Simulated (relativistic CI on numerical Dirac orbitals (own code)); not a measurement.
Computed by Dirac equation for one electron, model QED (radiative potential, 1s self-energy scaled to tabulated hydrogen-like ionisation energies) (own radial code, finite nucleus).

Configurations in the expansion: 1s, 2s, 2p, 3s, 3p, 3d, 4s, 4p, 4d, 4f, 5s, 5p, 5d, 5f, 5g, 6s, 6p, 6d. Levels of other configurations are missing.

Outline of the computed level scheme of Fm C. Lowest level of each configuration: 1s ²S1/2 at 0 eV; 2p ²P°1/2 at 118697 eV; 2s ²S1/2 at 118829 eV; 3p ²P°1/2 at 142911 eV; 3s ²S1/2 at 142950 eV; 3d ²D3/2 at 144965 eV; 4p ²P°1/2 at 151069 eV; 4s ²S1/2 at 151084 eV; 4d ²D3/2 at 151921 eV.

Some strong electric-dipole decays among the lowest 14 levels: 2p ²P°1/2 → 1s ²S1/2 (6.6e+16 s⁻¹); 2p ²P°3/2 → 1s ²S1/2 (5.3e+16 s⁻¹); 3p ²P°3/2 → 1s ²S1/2 (1.5e+16 s⁻¹); 3p ²P°1/2 → 1s ²S1/2 (1.4e+16 s⁻¹); 3d ²D3/2 → 2p ²P°1/2 (6.7e+15 s⁻¹); 4p ²P°3/2 → 1s ²S1/2 (6.4e+15 s⁻¹); 3d ²D5/2 → 2p ²P°3/2 (6.3e+15 s⁻¹); 4p ²P°1/2 → 1s ²S1/2 (5.1e+15 s⁻¹).

Timing: a run of the calculation behind this took 1.8 s (wall time) on one thread (processor not recorded).
